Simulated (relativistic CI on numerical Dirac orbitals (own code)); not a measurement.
## What each ingredient does to the levels of Bh⁷¹⁺

Base calculation: Dirac-Coulomb-Breit CI, separate exchange-only KLI orbitals for each configuration, model QED (radiative potential, 1s self-energy scaled to tabulated hydrogen-like ionisation energies), unscaled Slater integrals.

Configuration list (outside the closed core [Ar] 3d10): 4s2.4p6, 4s2.4p5.4d, 4s2.4p5.4f, 4s.4p6.4d, 4s.4p6.4f, 4s2.4p5.5s, 4p6.4d.4f, 4s2.4p5.5p, 4s2.4p5.5d, 4s.4p6.5s, 4s2.4p5.5f, 4s2.4p5.5g, 4s.4p6.5p, 4p6.4f.5s, 4s.4p6.5d, 4s2.4p5.6s, 4s.4p6.5f, 4s2.4p5.6p, 4s.4p6.5g, 4s2.4p5.6d, 4s2.4p5.6f, 4p6.4d2, 4p5.4d3, 4p5.4d2.4f, 4p5.4d2.5s, 4p5.4d2.5p, 4p6.4f2, 4p5.4d.4f2, 4p5.4f3, 4p5.4f2.5s, 4p5.4f2.5p, 4p6.4d.5s, 4p5.4d.4f.5s, 4p5.4d.5s2, 4p5.4d.5s.5p. Double excitations out of closed p, d and f shells are left out; levels of such configurations are missing from the list, as are those of other unlisted configurations, and high levels can miss mixing partners. These lack a partner that the ground configuration has and come out too high: 4s2.4p5.5d, 4s2.4p5.5f, 4s2.4p5.5g, 4s2.4p5.6s, 4s2.4p5.6p.

Variants: (1) configuration mixing switched off. Shifts of the energy above 4s2.4p6 1S_0, in eV, for the lowest level and the first level of each name with at least 55 % of one term (blank where a level changes its place among those of its configuration and J or its character, or is not in the variant):

```csv
Level,Base,Δ(1)
4s2.4p6 1S_0,0.00,0.00
4s2.4p5.4d 3P°_0,271.95,-0.51
4s2.4p5.4d 3P°_1,282.49,-0.50
4s2.4p5.4d 3F°_4,410.01,-0.17
4s2.4p5.4d 3D°_3,423.30,-0.48
4s2.4p5.4d 1P°_1,453.32,-0.47
4s2.4p5.4f 3D_1,737.06,+0.67
4s2.4p5.4f 3G_5,783.80,-0.39
4s2.4p5.4f 3F_4,795.47,-0.49
4s2.4p5.4f 1D_2,796.06,-0.22
4s2.4p5.4d 3F°_2,989.24,+0.01
4s.4p6.4d 3D_1,1216.16,-1.42
4s.4p6.4d 3D_2,1222.29,-0.36
4s.4p6.4d 3D_3,1345.35,+1.42
```

At this charge energies of transitions that change n are usually good to better than 1 %, and those within a shell (Δn = 0) to a few per cent.

Ionisation energy from the two ground configurations alone: base 5548.77 eV. The NIST ASD value (theoretical) is 5550 eV.

LS names give the leading component of a level, which can be under half, so a name can repeat, a term be missing and a line seem to break the LS rules.

Time and hardware: of two timed runs behind this, the shorter took 2.7 s of wall time and the longer 2.8 s, on one thread of AMD EPYC 9R45 (Zen 5). The hosts were shared with other jobs.
